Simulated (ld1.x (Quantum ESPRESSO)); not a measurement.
**Building the TM potential for Ir (PBE, fully relativistic).**

Input for ld1.x (Quantum ESPRESSO) 7.5:

```
&input
   title='Ir', zed=77., rel=2, dft='PBE', iswitch=3,
   config='[Xe] 4f14 5d7.5 6s1.5 6p0', rel_dist='average',
   nld=5, rlderiv=1.90, eminld=-9.0, emaxld=5.0, deld=0.04
 /
 &inputp
   pseudotype=2, tm=.true., lloc=1,
   nlcc=.false.,
   file_pseudopw='Ir.UPF', file_wfcaegen='ae.wfc', file_wfcncgen='nc.wfc', file_beta='beta', file_chi='chi'
 /
3
5S  1  0   2.00   0.00  1.30  1.30  0.0
5D  3  2   7.50   0.00  1.70  1.70  0.0
5P  2  1   6.00   0.00  1.75  1.75  0.0
 &test
   configts(1)='5s2 5p6 5d7.5 6s1.5 6p0'
 /
```

Command:

```bash
ld1.x < Ir.in > Ir.out
```

Resulting log (shortened: banner, matrices, multipoles, cross overlaps and the repeated all-electron block are left out):

```
Program LD1 v.7.5
     --------------------------- All-electron run ----------------------------

     Ir
     dirac relativistic calculation

     atomic number is 77.00
     dft =PBE   lsd =0 sic =0 latt =0  beta=0.20 tr2=1.0E-14
     Exchange-correlation= PBE
                           (   1   4   3   4   0   0   0)
     mesh =1277 r(mesh) = 100.10249 a.u. xmin = -7.00 dx = 0.01250
     1 Ry =  13.60569312 eV, c = 137.03599908

     n l j   nl                  e(Ry)          e(Ha)          e(eV)
     Spin orbit split results
     1 0 0.5 1S 1( 2.00)     -5587.3592     -2793.6796    -76019.8940
     2 0 0.5 2S 1( 2.00)      -976.5742      -488.2871    -13286.9692
     2 1 0.5 2P 1( 2.00)      -935.3518      -467.6759    -12726.1098
     2 1 1.5 2P 1( 4.00)      -815.7096      -407.8548    -11098.2945
     3 0 0.5 3S 1( 2.00)      -228.3151      -114.1575     -3106.3846
     3 1 0.5 3P 1( 2.00)      -209.8759      -104.9380     -2855.5072
     3 1 1.5 3P 1( 4.00)      -183.6787       -91.8394     -2499.0764
     4 0 0.5 4S 1( 2.00)       -48.6268       -24.3134      -661.6016
     4 1 0.5 4P 1( 2.00)       -40.8507       -20.4253      -555.8017
     4 1 1.5 4P 1( 4.00)       -34.6552       -17.3276      -471.5074
     3 2 1.5 3D 1( 4.00)      -152.9471       -76.4736     -2080.9520
     3 2 2.5 3D 1( 6.00)      -147.2872       -73.6436     -2003.9438
     5 0 0.5 5S 1( 2.00)        -7.0881        -3.5440       -96.4384
     5 1 0.5 5P 1( 2.00)        -4.6518        -2.3259       -63.2914
     5 1 1.5 5P 1( 4.00)        -3.6576        -1.8288       -49.7635
     4 2 1.5 4D 1( 4.00)       -21.9241       -10.9620      -298.2919
     4 2 2.5 4D 1( 6.00)       -20.7742       -10.3871      -282.6478
     4 3 2.5 4F 1( 6.00)        -4.5860        -2.2930       -62.3956
     4 3 3.5 4F 1( 8.00)        -4.3568        -2.1784       -59.2770
     5 2 1.5 5D 1( 3.00)        -0.5139        -0.2569        -6.9918
     5 2 2.5 5D 1( 4.50)        -0.4269        -0.2134        -5.8082
     6 0 0.5 6S 1( 1.50)        -0.4368        -0.2184        -5.9425
     6 1 0.5 6P 1( 0.00)        -0.1072        -0.0536        -1.4590
     6 1 1.5 6P 1( 0.00)        -0.0690        -0.0345        -0.9386
     Averaged results
     1 0     1S 1( 2.00)     -5587.3592     -2793.6796    -76019.8940
     2 0     2S 1( 2.00)      -976.5742      -488.2871    -13286.9692
     2 1     2P 1( 6.00)      -855.5903      -427.7952    -11640.8996
     3 0     3S 1( 2.00)      -228.3151      -114.1575     -3106.3846
     3 1     3P 1( 6.00)      -192.4111       -96.2056     -2617.8867
     4 0     4S 1( 2.00)       -48.6268       -24.3134      -661.6016
     4 1     4P 1( 6.00)       -36.7203       -18.3602      -499.6055
     3 2     3D 1(10.00)      -149.5512       -74.7756     -2034.7471
     5 0     5S 1( 2.00)        -7.0881        -3.5440       -96.4384
     5 1     5P 1( 6.00)        -3.9890        -1.9945       -54.2728
     4 2     4D 1(10.00)       -21.2342       -10.6171      -288.9054
     4 3     4F 1(14.00)        -4.4550        -2.2275       -60.6136
     5 2     5D 1( 7.50)        -0.4617        -0.2308        -6.2816
     6 0     6S 1( 1.50)        -0.4368        -0.2184        -5.9425
     6 1     6P 1( 0.00)        -0.0817        -0.0409        -1.1120

     final scf error:  3.8E-15 reached in  32 iterations

     Etot =  -35716.089912 Ry,  -17858.044956 Ha, -485942.158891 eV

     Ekin =   40715.837942 Ry,   20357.918971 Ha,  553967.196278 eV
     Encl =  -89662.859597 Ry,  -44831.429799 Ha,-1219925.352211 eV
     Eh   =   13928.881732 Ry,    6964.440866 Ha,  189512.090387 eV
     Exc  =    -697.949988 Ry,    -348.974994 Ha,   -9496.093346 eV

     normalization and overlap integrals

     s(1S/1S) =  1.000000  <r> =   0.0174  <r2> =    0.0004  r(max) =   0.0108
     s(2S/2S) =  1.000000  <r> =   0.0729  <r2> =    0.0064  r(max) =   0.0620
     s(2P/2P) =  1.000000  <r> =   0.0602  <r2> =    0.0045  r(max) =   0.0465
     s(2P/2P) =  1.000000  <r> =   0.0685  <r2> =    0.0057  r(max) =   0.0533
     s(3S/3S) =  1.000000  <r> =   0.1899  <r2> =    0.0414  r(max) =   0.1749
     s(3P/3P) =  1.000000  <r> =   0.1801  <r2> =    0.0378  r(max) =   0.1643
     s(3P/3P) =  1.000000  <r> =   0.1954  <r2> =    0.0443  r(max) =   0.1793
     s(4S/4S) =  1.000000  <r> =   0.4232  <r2> =    0.2023  r(max) =   0.3990
     s(4P/4P) =  1.000000  <r> =   0.4267  <r2> =    0.2074  r(max) =   0.3990
     s(4P/4P) =  1.000000  <r> =   0.4604  <r2> =    0.2411  r(max) =   0.4247
     s(3D/3D) =  1.000000  <r> =   0.1705  <r2> =    0.0341  r(max) =   0.1396
     s(3D/3D) =  1.000000  <r> =   0.1752  <r2> =    0.0359  r(max) =   0.1432
     s(5S/5S) =  1.000000  <r> =   0.9794  <r2> =    1.0774  r(max) =   0.8880
     s(5P/5P) =  1.000000  <r> =   1.0666  <r2> =    1.2878  r(max) =   0.9453
     s(5P/5P) =  1.000000  <r> =   1.1674  <r2> =    1.5449  r(max) =   1.0317
     s(4D/4D) =  1.000000  <r> =   0.4719  <r2> =    0.2578  r(max) =   0.4195
     s(4D/4D) =  1.000000  <r> =   0.4832  <r2> =    0.2701  r(max) =   0.4301
     s(4F/4F) =  1.000000  <r> =   0.5315  <r2> =    0.3463  r(max) =   0.3940
     s(4F/4F) =  1.000000  <r> =   0.5392  <r2> =    0.3566  r(max) =   0.3990
     s(5D/5D) =  1.000000  <r> =   1.7052  <r2> =    3.5165  r(max) =   1.2760
     s(5D/5D) =  1.000000  <r> =   1.7920  <r2> =    3.9123  r(max) =   1.3247
     s(6S/6S) =  1.000000  <r> =   2.9517  <r2> =   10.0221  r(max) =   2.4138
     s(6P/6P) =  1.000000  <r> =   4.3394  <r2> =   22.4934  r(max) =   3.2583
     s(6P/6P) =  1.000000  <r> =   5.0517  <r2> =   30.6190  r(max) =   3.7385

     ------------------------ End of All-electron run ------------------------

     --------------------- Generating NC pseudopotential ---------------------

      Generating local pot.: lloc=1, j= 0.50, matching radius rcloc =   1.7500

      Generating local pot.: lloc=1, j= 1.50, matching radius rcloc =   1.7500

     Fully relativistic calculation: |psi|^2

     Wfc 5S LC norm =  0.99948151 SC norm =  0.00051811 missing  0.00000038

     Wfc 5D LC norm =  0.99981786 SC norm =  0.00018205 missing  0.00000009

     Wfc 5D LC norm =  0.99983331 SC norm =  0.00015570 missing  0.00001099

      Wfc   5S  rcut= 1.292  Using Troullier-Martins method

      Wfc   5D  rcut= 1.701  Using Troullier-Martins method

      Wfc   5D  rcut= 1.701  Using Troullier-Martins method

     ------------------- End of pseudopotential generation -------------------

     Computing logarithmic derivative in   1.89168
     Computing logarithmic derivative in   1.89168
     Computing the partial wave expansion
     R is outside the sphere for l=    0 j= 0.50
       no projector for channel:   1
       no projector for channel:   1
     R is outside the sphere for l=    2 j= 1.50
     R is outside the sphere for l=    2 j= 2.50

     ---------------------- Testing the pseudopotential ----------------------

     Ir
     dirac relativistic calculation

     atomic number is 77.00   valence charge is 17.00
     dft =PBE   lsd =0 sic =0 latt =0  beta=0.20 tr2=1.0E-14
     mesh =1277 r(mesh) = 100.10249 xmin = -7.00 dx = 0.01250

     n l  j  nl             e AE (Ry)       e PS (Ry)    De AE-PS (Ry)
     1 0 0.5 5S   1( 2.00)       -7.08809       -7.08812        0.00002
     2 1 0.5 5P   1( 2.00)       -4.65183       -3.96204       -0.68979  !
     2 1 1.5 5P   1( 4.00)       -3.65755       -3.96204        0.30449  !
     3 2 1.5 5D   1( 3.00)       -0.51388       -0.51387       -0.00001
     3 2 2.5 5D   1( 4.50)       -0.42689       -0.42691        0.00001
     2 0 0.5 6S   1( 1.50)       -0.43676       -0.42287       -0.01390  !
     3 1 0.5 6P   1( 0.00)       -0.10723       -0.09032       -0.01691  !
     3 1 1.5 6P   1( 0.00)       -0.06899       -0.08968        0.02070  !

     eps = 7.2E-15  iter = 20

     Etot =  -35716.089912 Ry,  -17858.044956 Ha, -485942.158891 eV
     Etotps =  -210.248946 Ry,    -105.124473 Ha,   -2860.582639 eV

     Ekin =      65.070214 Ry,      32.535107 Ha,     885.325366 eV
     Encl =    -429.478170 Ry,    -214.739085 Ha,   -5843.348190 eV
     Ehrt =     174.410391 Ry,      87.205196 Ha,    2372.974263 eV
     Ecxc =     -20.555188 Ry,     -10.277594 Ha,    -279.667584 eV
     Epseu=       0.303807 Ry,       0.151904 Ha,       4.133508 eV

     ---------------------- End of pseudopotential test ----------------------
```

Generation and configuration tests took about 4.7 s on one core of a shared server CPU.

Transferability test of the new file with ld1.x, input:

```
&input
   title='Ir', zed=77., rel=2, dft='PBE', iswitch=2,
   config='[Xe] 4f14 5d7.5 6s1.5 6p0', rel_dist='average'
 /
 &test
   file_pseudo='Ir.UPF', nconf=8,
   configts(1)='5s2 5p6 5d7.5 6s1.5 6p0',
   configts(2)='5s2 5p6 5d7 6s2 6p0',
   configts(3)='5s2 5p6 5d7 6s1 6p0',
   configts(4)='5s2 5p6 5d7 6s0 6p0',
   configts(5)='5s2 5p6 5d7 6s0 6p2',
   configts(6)='5s2 5p6 5d8 6s0 6p0',
   configts(7)='5s1 5p6 5d7 6s2 6p0',
   configts(8)='5s2 5p6 5d6 6s2 6p1'
 /
```

```bash
ld1.x < Ir.test.in > Ir.test.out
```

Pseudopotential blocks of its output, shortened (energy terms left out; the distinct warnings before each block abridged to one line each):

```
     ---------------------- Testing the pseudopotential ----------------------

     n l  j  nl             e AE (Ry)       e PS (Ry)    De AE-PS (Ry)
     1 0 0.5 5S   1( 2.00)       -7.08809       -7.08812        0.00002
     2 1 0.5 5P   1( 2.00)       -4.65183       -3.96204       -0.68979  !
     2 1 1.5 5P   1( 4.00)       -3.65755       -3.96204        0.30449  !
     3 2 1.5 5D   1( 3.00)       -0.51388       -0.51387       -0.00001
     3 2 2.5 5D   1( 4.50)       -0.42689       -0.42691        0.00001
     2 0 0.5 6S   1( 1.50)       -0.43676       -0.42287       -0.01390  !
     3 1 0.5 6P   1( 0.00)       -0.10723       -0.09032       -0.01691  !
     3 1 1.5 6P   1( 0.00)       -0.06899       -0.08968        0.02070  !

     eps = 7.8E-15  iter = 20

     Etot =  -35716.089911 Ry,  -17858.044956 Ha, -485942.158887 eV
     Etotps =  -210.248946 Ry,    -105.124473 Ha,   -2860.582639 eV

     ---------------------- End of pseudopotential test ----------------------

          ---------------------- Testing the pseudopotential ----------------------

     n l  j  nl             e AE (Ry)       e PS (Ry)    De AE-PS (Ry)
     1 0 0.5 5S   1( 2.00)       -7.18450       -7.18893        0.00443
     2 1 0.5 5P   1( 2.00)       -4.74483       -4.05659       -0.68824  !
     2 1 1.5 5P   1( 4.00)       -3.74638       -4.05659        0.31021  !
     3 2 1.5 5D   1( 2.80)       -0.58081       -0.58388        0.00307
     3 2 2.5 5D   1( 4.20)       -0.49083       -0.49381        0.00298
     2 0 0.5 6S   1( 2.00)       -0.46592       -0.45235       -0.01357  !
     3 1 0.5 6P   1( 0.00)       -0.12184       -0.10445       -0.01739  !
     3 1 1.5 6P   1( 0.00)       -0.07925       -0.10302        0.02377  !

     eps = 5.0E-15  iter = 24

     Etot =  -35716.068555 Ry,  -17858.034278 Ha, -485941.868324 eV
     Etotps =  -210.219990 Ry,    -105.109995 Ha,   -2860.188676 eV
     dEtot_ae =       0.021356 Ry
     dEtot_ps =       0.028956 Ry,   Delta E=      -0.007600 Ry

     ---------------------- End of pseudopotential test ----------------------

          ---------------------- Testing the pseudopotential ----------------------

     n l  j  nl             e AE (Ry)       e PS (Ry)    De AE-PS (Ry)
     1 0 0.5 5S   1( 2.00)       -7.79504       -7.79082       -0.00422
     2 1 0.5 5P   1( 2.00)       -5.35671       -4.66099       -0.69572  !
     2 1 1.5 5P   1( 4.00)       -4.35950       -4.66099        0.30148  !
     3 2 1.5 5D   1( 2.80)       -1.18281       -1.17913       -0.00368
     3 2 2.5 5D   1( 4.20)       -1.08976       -1.08618       -0.00358
     2 0 0.5 6S   1( 1.00)       -0.99729       -0.97633       -0.02096  !
     3 1 0.5 6P   1( 0.00)       -0.58440       -0.55389       -0.03051  !
     3 1 1.5 6P   1( 0.00)       -0.51075       -0.55389        0.04314  !

     eps = 4.1E-15  iter = 25

     Etot =  -35715.341769 Ry,  -17857.670884 Ha, -485931.979888 eV
     Etotps =  -209.510373 Ry,    -104.755186 Ha,   -2850.533835 eV
     dEtot_ae =       0.748143 Ry
     dEtot_ps =       0.738574 Ry,   Delta E=       0.009569 Ry

     ---------------------- End of pseudopotential test ----------------------

          ---------------------- Testing the pseudopotential ----------------------

     n l  j  nl             e AE (Ry)       e PS (Ry)    De AE-PS (Ry)
     1 0 0.5 5S   1( 2.00)       -8.48279       -8.46759       -0.01520  !
     2 1 0.5 5P   1( 2.00)       -6.04503       -5.33914       -0.70589  !
     2 1 1.5 5P   1( 4.00)       -5.04796       -5.33914        0.29118  !
     3 2 1.5 5D   1( 2.80)       -1.85205       -1.84019       -0.01186  !
     3 2 2.5 5D   1( 4.20)       -1.75523       -1.74369       -0.01154  !
     2 0 0.5 6S   1( 0.00)       -1.57863       -1.54875       -0.02987  !
     3 1 0.5 6P   1( 0.00)       -1.10763       -1.06529       -0.04234  !
     3 1 1.5 6P   1( 0.00)       -1.00647       -1.06529        0.05882  !

     eps = 6.1E-15  iter = 33

     Etot =  -35714.057473 Ry,  -17857.028737 Ha, -485914.506159 eV
     Etotps =  -208.251326 Ry,    -104.125663 Ha,   -2833.403629 eV
     dEtot_ae =       2.032438 Ry
     dEtot_ps =       1.997620 Ry,   Delta E=       0.034818 Ry

     ---------------------- End of pseudopotential test ----------------------

          ---------------------- Testing the pseudopotential ----------------------

     n l  j  nl             e AE (Ry)       e PS (Ry)    De AE-PS (Ry)
     1 0 0.5 5S   1( 2.00)       -7.44177       -7.39809       -0.04368  !
     2 1 0.5 5P   1( 2.00)       -5.00294       -4.26942       -0.73352  !
     2 1 1.5 5P   1( 4.00)       -4.00489       -4.26942        0.26453  !
     3 2 1.5 5D   1( 2.80)       -0.82101       -0.78687       -0.03413  !
     3 2 2.5 5D   1( 4.20)       -0.72737       -0.69409       -0.03328  !
     2 0 0.5 6S   1( 0.00)       -0.63558       -0.59617       -0.03941  !
     3 1 0.5 6P   1( 0.67)       -0.24996       -0.21007       -0.03990  !
     3 1 1.5 6P   1( 1.33)       -0.19125       -0.21007        0.01882  !

     eps = 8.4E-15  iter = 24

     Etot =  -35715.268492 Ry,  -17857.634246 Ha, -485930.982911 eV
     Etotps =  -209.483633 Ry,    -104.741816 Ha,   -2850.170025 eV
     dEtot_ae =       0.821419 Ry
     dEtot_ps =       0.765313 Ry,   Delta E=       0.056106 Ry

     ---------------------- End of pseudopotential test ----------------------

          ---------------------- Testing the pseudopotential ----------------------

     n l  j  nl             e AE (Ry)       e PS (Ry)    De AE-PS (Ry)
     1 0 0.5 5S   1( 2.00)       -7.58064       -7.56790       -0.01274  !
     2 1 0.5 5P   1( 2.00)       -5.14963       -4.45145       -0.69818  !
     2 1 1.5 5P   1( 4.00)       -4.16139       -4.45145        0.29006  !
     3 2 1.5 5D   1( 3.20)       -1.02974       -1.02005       -0.00968  !
     3 2 2.5 5D   1( 4.80)       -0.94241       -0.93305       -0.00936  !
     2 0 0.5 6S   1( 0.00)       -0.92147       -0.89984       -0.02164  !
     3 1 0.5 6P   1( 0.00)       -0.53306       -0.50185       -0.03121  !
     3 1 1.5 6P   1( 0.00)       -0.46776       -0.50185        0.03410  !

     eps = 1.9E-15  iter = 23

     Etot =  -35715.433852 Ry,  -17857.716926 Ha, -485933.232743 eV
     Etotps =  -209.617074 Ry,    -104.808537 Ha,   -2851.985577 eV
     dEtot_ae =       0.656059 Ry
     dEtot_ps =       0.631872 Ry,   Delta E=       0.024187 Ry

     ---------------------- End of pseudopotential test ----------------------

          BEWARE! Errors in PS-KS equations
     Warning: n=1, l=0 expected 0 nodes, found 1
     Warning: n=2, l=0 expected 1 nodes, found 2
     Warning: n=3, l=2 expected 0 nodes, found 1
     ---------------------- Testing the pseudopotential ----------------------

     n l  j  nl             e AE (Ry)       e PS (Ry)    De AE-PS (Ry)
     1 0 0.5 5S   1( 1.00)       -8.22789       -9.71473        1.48685  !
     2 1 0.5 5P   1( 2.00)       -5.76008       -6.53253        0.77245  !
     2 1 1.5 5P   1( 4.00)       -4.72910       -6.53253        1.80344  !
     3 2 1.5 5D   1( 2.80)       -1.43964       -2.87306        1.43343  !
     3 2 2.5 5D   1( 4.20)       -1.33382       -2.76048        1.42666  !
     2 0 0.5 6S   1( 2.00)       -1.09293       -1.15929        0.06636  !
     3 1 0.5 6P   1( 0.00)       -0.64410       -0.79139        0.14729  !
     3 1 1.5 6P   1( 0.00)       -0.55857       -0.46102       -0.09754  !

     eps = 4.1E-15  iter = 81

     Etot =  -35708.376183 Ry,  -17854.188091 Ha, -485837.208263 eV
     Etotps =  -201.487976 Ry,    -100.743988 Ha,   -2741.383569 eV
     dEtot_ae =       7.713729 Ry
     dEtot_ps =       8.760970 Ry,   Delta E=      -1.047241 Ry

     ---------------------- End of pseudopotential test ----------------------

          ---------------------- Testing the pseudopotential ----------------------

     n l  j  nl             e AE (Ry)       e PS (Ry)    De AE-PS (Ry)
     1 0 0.5 5S   1( 2.00)       -7.52826       -7.51486       -0.01340  !
     2 1 0.5 5P   1( 2.00)       -5.08083       -4.36944       -0.71140  !
     2 1 1.5 5P   1( 4.00)       -4.07266       -4.36944        0.29678  !
     3 2 1.5 5D   1( 2.40)       -0.85136       -0.83899       -0.01237  !
     3 2 2.5 5D   1( 3.60)       -0.75349       -0.74132       -0.01217  !
     2 0 0.5 6S   1( 2.00)       -0.61673       -0.58750       -0.02923  !
     3 1 0.5 6P   1( 0.33)       -0.22142       -0.19002       -0.03140  !
     3 1 1.5 6P   1( 0.67)       -0.16092       -0.19002        0.02909  !

     eps = 6.4E-15  iter = 23

     Etot =  -35715.546759 Ry,  -17857.773380 Ha, -485934.768929 eV
     Etotps =  -209.712263 Ry,    -104.856132 Ha,   -2853.280699 eV
     dEtot_ae =       0.543152 Ry
     dEtot_ps =       0.536683 Ry,   Delta E=       0.006469 Ry

     ---------------------- End of pseudopotential test ----------------------
```
